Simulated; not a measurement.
input.yaml

```yaml
crystal:
  periodic: [false, false, false]
  atoms:
    - { symbol: Ga, position_ang: [-0.029947, 0.549955, 0.178113] }
    - { symbol: Cl, position_ang: [0.029893, 1.551214, 2.133652] }
    - { symbol: H, position_ang: [1.371774, 0.354421, -0.51057] }
    - { symbol: H, position_ang: [-1.473692, 0.298506, -0.395887] }
    - { symbol: Si, position_ang: [0.135191, -3.13925, 1.103127] }
    - { symbol: H, position_ang: [-0.621211, -3.750643, -0.034041] }
    - { symbol: H, position_ang: [1.578675, -3.527447, 1.047164] }
    - { symbol: H, position_ang: [-0.472363, -3.522954, 2.414695] }
    - { symbol: H, position_ang: [0.04708, -1.637202, 0.969048] }
basis:
  gaussian: { orbitals: def2-SVP }
hamiltonian:
  xc: blyp
neb:
  order_check: false
  images: 9
  f_tol: 0.05
  max_iterations: 60
  final_atoms:
    - { symbol: Ga, position_ang: [0.00588802, -0.53049536, -0.28386858] }
    - { symbol: Cl, position_ang: [0.26970271, 0.58267577, 2.40219315] }
    - { symbol: H, position_ang: [1.27899532, 0.24551332, -0.83028482] }
    - { symbol: H, position_ang: [-1.43989068, 0.07824717, -0.5514323] }
    - { symbol: Si, position_ang: [0.17587699, -2.79831734, 0.62584002] }
    - { symbol: H, position_ang: [-0.44493012, -3.83197159, -0.27719203] }
    - { symbol: H, position_ang: [1.58394967, -3.23995341, 0.92116188] }
    - { symbol: H, position_ang: [-0.57705967, -2.87254609, 1.93665127] }
    - { symbol: H, position_ang: [-0.28713224, -0.45655246, 2.96223241] }
  initial_path:
    images:
      - { positions_ang: [[-0.029947, 0.549955, 0.178113], [0.029893, 1.551214, 2.133652], [1.371774, 0.354421, -0.51057], [-1.473692, 0.298506, -0.395887], [0.135191, -3.13925, 1.103127], [-0.621211, -3.750643, -0.034041], [1.578675, -3.527447, 1.047164], [-0.472363, -3.522954, 2.414695], [0.04708, -1.637202, 0.969048]] }
      - { positions_ang: [[-0.02606642, 0.43784774, 0.13880642], [0.02443805, 1.24570936, 2.22118558], [1.36642604, 0.28059309, -0.57052275], [-1.45377382, 0.23336099, -0.47597926], [0.13119256, -3.00985155, 1.05113487], [-0.63202215, -3.67105285, -0.03367655], [1.56393336, -3.40993308, 1.00547645], [-0.4606897, -3.33112031, 2.37214375], [0.05196208, -1.5989534, 1.19673248]] }
      - { positions_ang: [[-0.02218583, 0.32574048, 0.09949985], [0.0189831, 0.94020472, 2.30871916], [1.36107808, 0.20676519, -0.63047549], [-1.43385564, 0.16821599, -0.55607152], [0.12719412, -2.88045309, 0.99914275], [-0.64283331, -3.59146269, -0.03331211], [1.54919172, -3.29241917, 0.9637889], [-0.4490164, -3.13928662, 2.32959249], [0.05684415, -1.56070481, 1.42441696]] }
      - { positions_ang: [[-0.01830525, 0.21363322, 0.06019327], [0.01352816, 0.63470008, 2.39625275], [1.35573012, 0.13293728, -0.69042824], [-1.41393746, 0.10307098, -0.63616378], [0.12319568, -2.75105464, 0.94715062], [-0.65364446, -3.51187254, -0.03294766], [1.53445008, -3.17490525, 0.92210135], [-0.4373431, -2.94745293, 2.28704124], [0.06172623, -1.52245621, 1.65210144]] }
      - { positions_ang: [[-0.01442467, 0.10152597, 0.0208867], [0.00807321, 0.32919544, 2.48378633], [1.35038216, 0.05910937, -0.75038098], [-1.39401928, 0.03792597, -0.71625604], [0.11919724, -2.62165618, 0.8951585], [-0.66445562, -3.43228239, -0.03258321], [1.51970844, -3.05739133, 0.8804138], [-0.42566981, -2.75561924, 2.24448999], [0.06660831, -1.48420762, 1.87978592]] }
      - { positions_ang: [[-0.01054409, -0.01058129, -0.01841988], [0.00261826, 0.02369081, 2.57131991], [1.34503421, -0.01471853, -0.81033373], [-1.3741011, -0.02721903, -0.7963483], [0.11519881, -2.49225773, 0.84316637], [-0.67526677, -3.35269224, -0.03221877], [1.5049668, -2.93987742, 0.83872625], [-0.41399651, -2.56378555, 2.20193874], [0.07149039, -1.44595902, 2.1074704]] }
      - { positions_ang: [[-0.00725766, -0.11456411, -0.07150962], [0.05603515, 0.1354878, 2.53749456], [1.33182643, 0.03732784, -0.81432395], [-1.38725901, -0.00612579, -0.7473651], [0.12733444, -2.55346965, 0.7997011], [-0.62919944, -3.44854811, -0.08121342], [1.52076337, -2.99989262, 0.85521338], [-0.44660914, -2.62553766, 2.14888124], [-0.00023414, -1.24807771, 2.2784228]] }
      - { positions_ang: [[-0.00397124, -0.21854692, -0.12459936], [0.10945204, 0.24728479, 2.50366921], [1.31861865, 0.08937421, -0.81831416], [-1.40041693, 0.01496745, -0.6983819], [0.13947008, -2.61468157, 0.75623583], [-0.58313211, -3.54440398, -0.13020807], [1.53655995, -3.05990781, 0.8717005], [-0.47922177, -2.68728976, 2.09582375], [-0.07195866, -1.0501964, 2.4493752]] }
      - { positions_ang: [[-0.00068482, -0.32252973, -0.1776891], [0.16286893, 0.35908178, 2.46984385], [1.30541087, 0.14142058, -0.82230438], [-1.41357485, 0.03606069, -0.6493987], [0.15160572, -2.6758935, 0.71277056], [-0.53706478, -3.64025985, -0.17920272], [1.55235652, -3.11992301, 0.88818763], [-0.5118344, -2.74904187, 2.04276626], [-0.14368319, -0.85231508, 2.6203276]] }
      - { positions_ang: [[0.0026016, -0.42651255, -0.23077884], [0.21628582, 0.47087878, 2.4360185], [1.29220309, 0.19346695, -0.8262946], [-1.42673277, 0.05715393, -0.6004155], [0.16374136, -2.73710542, 0.66930529], [-0.49099745, -3.73611572, -0.22819737], [1.56815309, -3.17993821, 0.90467475], [-0.54444703, -2.81079398, 1.98970876], [-0.21540771, -0.65443377, 2.79128001]] }
      - { positions_ang: [[0.00588802, -0.53049536, -0.28386858], [0.26970271, 0.58267577, 2.40219315], [1.27899532, 0.24551332, -0.83028482], [-1.43989068, 0.07824717, -0.5514323], [0.17587699, -2.79831734, 0.62584002], [-0.44493012, -3.83197159, -0.27719203], [1.58394967, -3.23995341, 0.92116188], [-0.57705967, -2.87254609, 1.93665127], [-0.28713224, -0.45655246, 2.96223241]] }
```

Command:

```bash
$ dft run input.yaml --threads 2 --pin off --max-ram 3072MiB --backend cpu --events-out ev --progress --plain --runs-dir out
```

Hardware: 2 threads of Intel(R) Xeon(R) Platinum 8488C (Sapphire Rapids), with other jobs on the host.

Problem. Roughly how long does this run take, and how much memory?

Solution. 3.7 min, with a peak of 0.16 GiB, for 21 band iterations.
